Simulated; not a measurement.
All-electron atom: Ti V in [Ne] 3p6 4f2 (not the ground configuration).

Method: non-relativistic Kohn-Sham, MS2 meta-GGA, spin-polarised, spherical densities, point nucleus; open shells are filled with parallel spins first; meta-GGA in the generalised Kohn-Sham scheme; computed with a radial shooting solver on a logarithmic mesh with Libxc functionals.

Energy parts (eV):
total: -22803.052
kinetic: 22785.730
electron-nucleus: -52624.967
Hartree: 8095.846
exchange-correlation: -1059.660

Orbitals (lengths in bohr, moments of r in powers of bohr; r(max) is where P^2 peaks):
orbital	occ.	eigenvalue (eV)	<r^2>	r(max)	<r^4>
1s down	1	-4940.774	0.006595	0.04613	0.0001115
1s up	1	-4940.764	0.006595	0.04613	0.0001115
2s up	1	-626.7403	0.1250	0.2702	0.02734
2s down	1	-626.7299	0.1250	0.2702	0.02735
2p up	3	-535.6366	0.1034	0.2208	0.02185
2p down	3	-535.6349	0.1034	0.2208	0.02185
3p up	3	-112.3020	1.101	0.8582	1.942
3p down	3	-112.2268	1.092	0.8573	1.901
4f up	2	-21.7055	9.941	2.639	152.2

The highest occupied level is 4f up at -21.705 eV. The density falls to 0.001 e/bohr^3 at r = 4.42 bohr. Spin moment in Bohr magnetons: 2. The spin density at the nucleus is -0.02986 e/bohr^3 (1s 0.00645, 2s -0.03631), a Fermi contact field of -1.57 T. Summed over all electrons, <r^2> = 27.34 bohr^2, which gives a Langevin (diamagnetic) susceptibility term of -21.7 x 10^-6 cm^3/mol. Virial ratio -V/T = 2.00076.

Run on one thread of a shared host, so times are rough (Arm Neoverse N1): 0.11 s of CPU time, 0.11 s wall, 10 iterations on 2476 mesh points.
